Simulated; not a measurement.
Si(Cl)2(Me)(OH) (CH4Cl2OSi), SMILES Cl[Si](O)(Cl)C.

Geometry: PBE-D3(BJ)/def2-SVP. Other conformers were not sampled.

Two levels are set side by side: PBE/def2-SVPD and CAM-B3LYP/def2-SVPD. Energy differences of separate SCF runs at the same geometry; the states with an electron removed or added have multiplicity 2 and 2. Differences are taken from unrounded values.

| quantity | PBE |
|---|---|
| vertical ionisation energy (eV) | 10.62 |
| vertical singlet–triplet gap (eV) | 6.72 |

These are the PBE values. What does CAM-B3LYP give? (Estimate from the structure and the level; the computed values follow.)


```
quantity                           CAM-B3LYP  PBE minus CAM-B3LYP
---------------------------------  ---------  -------------------
vertical ionisation energy (eV)        11.50                -0.88
vertical singlet–triplet gap (eV)       7.74                -1.02
```
